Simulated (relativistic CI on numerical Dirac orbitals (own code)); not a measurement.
## Cf LXXIV: computed level list

These numbers are calculated, not measured: Dirac-Coulomb-Breit CI, KLI orbitals optimised for each configuration, model QED (radiative potential, 1s self-energy scaled to tabulated hydrogen-like ionisation energies), unscaled Slater integrals (own radial code, finite nucleus).

Configuration list (outside the closed core [Ne]): 3s²3p⁶3d⁷, 3s²3p⁵3d⁸, 3s²3p⁴3d⁹, 3s3p⁶3d⁸, 3p⁶3d⁹, 3s3p⁵3d⁹, 3s²3p⁶3d⁶4s, 3s²3p⁶3d⁶4p, 3s²3p⁴3d⁸4s, 3s²3p⁶3d⁶4d, 3s²3p⁵3d⁷4s, 3s²3p⁴3d⁸4p, 3s²3p⁶3d⁶4f, 3s²3p⁵3d⁷4p, 3s²3p⁶3d⁵4s², 3s3p⁶3d⁷4s. Levels of other configurations are missing.

The lowest level is 3s²3p⁶3d⁷ ⁴F9/2, with 52 % of that term; Hund's rules for 3s²3p⁶3d⁷ give ⁴F with J = 9/2, in agreement.

```
No.  Configuration  Term     J   E (eV)    %  Landé g           jj configuration (%)
  1      3s²3p⁶3d⁷    ⁴F   9/2     0.00   52    1.190                  3d5/2^3 (100)
  2      3s²3p⁶3d⁷    ²P   3/2    19.70   49    1.188                  3d5/2^3 (100)
  3      3s²3p⁶3d⁷    ²D   5/2    31.57   53    1.190                   3d5/2^3 (99)
  4      3s²3p⁶3d⁷    ⁴F   7/2   257.55   80    1.151          3d3/2^3 3d5/2^4 (100)
  5      3s²3p⁶3d⁷    ⁴F   9/2   265.39   41    1.105          3d3/2^3 3d5/2^4 (100)
  6      3s²3p⁶3d⁷    ⁴P   3/2   272.86   38    1.037          3d3/2^3 3d5/2^4 (100)
  7      3s²3p⁶3d⁷    ⁴P   5/2   276.42   53    1.351          3d3/2^3 3d5/2^4 (100)
  8      3s²3p⁶3d⁷    ²H  11/2   276.84  100    1.069          3d3/2^3 3d5/2^4 (100)
  9      3s²3p⁶3d⁷    ²P   1/2   277.16   52    1.610          3d3/2^3 3d5/2^4 (100)
 10      3s²3p⁶3d⁷    ²F   7/2   289.62   63    1.038          3d3/2^3 3d5/2^4 (100)
 11      3s²3p⁶3d⁷    ²F   5/2   294.86   56    1.019          3d3/2^3 3d5/2^4 (100)
 12      3s²3p⁶3d⁷    ²D   3/2   323.24   89    0.807          3d3/2^3 3d5/2^4 (100)
 13      3s²3p⁶3d⁷    ⁴F   5/2   524.39   70    1.065          3d3/2^2 3d5/2^5 (100)
 14      3s²3p⁶3d⁷    ⁴P   3/2   531.48   37    1.122          3d3/2^2 3d5/2^5 (100)
 15      3s²3p⁶3d⁷    ²H   9/2   535.69   55    0.993          3d3/2^2 3d5/2^5 (100)
 16      3s²3p⁶3d⁷    ⁴P   1/2   539.24   52    1.687          3d3/2^2 3d5/2^5 (100)
 17      3s²3p⁶3d⁷    ²G   7/2   539.42   48    1.014          3d3/2^2 3d5/2^5 (100)
 18      3s²3p⁶3d⁷    ²D   5/2   577.50   63    1.152          3d3/2^2 3d5/2^5 (100)
 19     3p⁵3d⁸(3F)   ⁴G°  11/2   759.75   86    1.224           3p3/2^3 3d5/2^4 (99)
 20     3p⁵3d⁸(1D)   ²D°   5/2   777.25   55    1.190          3p3/2^3 3d5/2^4 (100)
 21     3p⁵3d⁸(1D)   ²F°   7/2   779.27   52    1.218          3p3/2^3 3d5/2^4 (100)
 22     3p⁵3d⁸(3F)   ⁴F°   9/2   786.72   56    1.204          3p3/2^3 3d5/2^4 (100)
 23      3s²3p⁶3d⁷    ²D   3/2   800.96   48    0.798            3d3/2 3d5/2^6 (100)
 24     3p⁵3d⁸(1D)   ²P°   1/2   805.61   56    1.124          3p3/2^3 3d5/2^4 (100)
 25     3p⁵3d⁸(3F)   ²F°   7/2   825.36   44    1.217           3p3/2^3 3d5/2^4 (99)
 26     3p⁵3d⁸(1S)   ²P°   3/2   827.67   60    1.256          3p3/2^3 3d5/2^4 (100)
 27     3p⁵3d⁸(3F)   ²D°   5/2   829.37   57    1.159          3p3/2^3 3d5/2^4 (100)
 28     3p⁵3d⁸(1S)   ²P°   3/2   843.16   45    1.257           3p3/2^3 3d5/2^4 (99)
 29     3p⁵3d⁸(3F)   ⁴G°   9/2  1027.89   64    1.146  3p3/2^3 3d3/2^3 3d5/2^5 (100)
 30     3p⁵3d⁸(3F)   ⁴F°   7/2  1036.03   33    1.207  3p3/2^3 3d3/2^3 3d5/2^5 (100)
 31     3p⁵3d⁸(3P)   ⁴P°   5/2  1053.21   47    1.307  3p3/2^3 3d3/2^3 3d5/2^5 (100)
 32     3p⁵3d⁸(3F)   ²D°   3/2  1054.02   44    1.020  3p3/2^3 3d3/2^3 3d5/2^5 (100)
 33     3p⁵3d⁸(3F)   ⁴D°   5/2  1054.35   49    1.150  3p3/2^3 3d3/2^3 3d5/2^5 (100)
 34     3p⁵3d⁸(3P)   ²S°   1/2  1055.57   36    1.437  3p3/2^3 3d3/2^3 3d5/2^5 (100)
 35     3p⁵3d⁸(1G)   ²H°  11/2  1055.75   86    1.095   3p3/2^3 3d3/2^3 3d5/2^5 (99)
 36     3p⁵3d⁸(1G)   ²G°   7/2  1062.89   48    1.037  3p3/2^3 3d3/2^3 3d5/2^5 (100)
 37     3p⁵3d⁸(3P)   ²D°   5/2  1076.60   34    1.165   3p3/2^3 3d3/2^3 3d5/2^5 (99)
 38     3p⁵3d⁸(1G)   ²G°   7/2  1080.97   37    1.099   3p3/2^3 3d3/2^3 3d5/2^5 (98)
 39     3p⁵3d⁸(3P)   ⁴S°   3/2  1084.40   40    1.454   3p3/2^3 3d3/2^3 3d5/2^5 (99)
 40     3p⁵3d⁸(1G)   ²G°   9/2  1085.34   65    1.074  3p3/2^3 3d3/2^3 3d5/2^5 (100)
 41     3p⁵3d⁸(3P)   ²D°   3/2  1099.14   55    0.980   3p3/2^3 3d3/2^3 3d5/2^5 (99)
 42     3p⁵3d⁸(1G)   ²F°   5/2  1104.32   74    0.925  3p3/2^3 3d3/2^3 3d5/2^5 (100)
 43     3p⁵3d⁸(3P)   ²P°   1/2  1106.75   66    0.641   3p3/2^3 3d3/2^3 3d5/2^5 (99)
 44     3p⁵3d⁸(3F)   ⁴D°   3/2  1315.67   29    0.929  3p3/2^3 3d3/2^2 3d5/2^6 (100)
 45     3p⁵3d⁸(3F)   ²G°   7/2  1326.85   37    0.996   3p3/2^3 3d3/2^2 3d5/2^6 (99)
```

Energies count from the lowest computed level; ° marks odd parity. Percentages are summed over parent terms; the parents shown are those of the largest component, closed shells are left out there. Filled j subshells are mostly left out of the jj labels.

The mean weight of the leading LS term, summed over parents, in these 45 levels is 55 %, and that of the leading jj configuration (from the same eigenvectors) 100 %, so jj coupling describes them better and the LS labels are nominal.

At this charge energies of transitions that change n are usually good to better than 1 %, and those within a shell (Δn = 0) to a few per cent.

LS names give the leading component of a level, which can be under half, so a name can repeat, a term be missing and a line seem to break the LS rules.

The calculation behind this needed 1 s of wall time on one thread (processor not recorded).
